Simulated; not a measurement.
# H4OSiSn: structure from calculated spectroscopic constants

These gas-phase data were calculated for one isomer of H4OSiSn at BLYP-D3(BJ)/def2-SVP (harmonic, unscaled wavenumbers; equilibrium rotational constants with average atomic masses):

| Property | Result |
| --- | --- |
| rotational constants | 33.76, 1.525, 1.485 GHz |
| all wavenumbers above 1500 cm⁻¹ | 2146, 2143, 2131, 1553 |

Candidates:

(1) `[OH][Sn][SiH3]`, a singlet
(2) `O[SiH2][SnH]`, a singlet
(3) `[SiH3][O][SnH]`, a singlet

Assign the data to one candidate and say why.

Candidate (3). No mode falls between 3300 and 4000 cm⁻¹, where the O–H stretch of (1), (2) would stand.

The same quantities for all candidates:

|  | rotational constants (GHz) | wavenumbers above 1500 cm⁻¹ | E above the lowest, BLYP-D3(BJ)/def2-SVP (kcal/mol) |
| --- | --- | --- | --- |
| (1) | 7.347, 2.452, 1.878 | 3646, 2115, 2097, 2080 | 16.0 |
| (2) | 15.82, 1.573, 1.462 | 3705, 2135, 2027, 1580 | 19.2 |
| (3) | 33.76, 1.525, 1.485 | 2146, 2143, 2131, 1553 | 0.0 |

Each candidate is one conformer. Atoms past krypton carry core potentials. Programs: an electronic-structure code.

Cost: 6 timed runs behind this (inputs of 7 atoms) took 24 to 54 s of wall time each (median 43 s), on one thread of Arm Neoverse V1. Launch command: `dft run input.yaml --threads 1 --pin off --max-ram 2610MiB --events-out events.jsonl --progress --plain --runs-dir runs`. The hosts were shared, so the times are rough. The program was a development build.
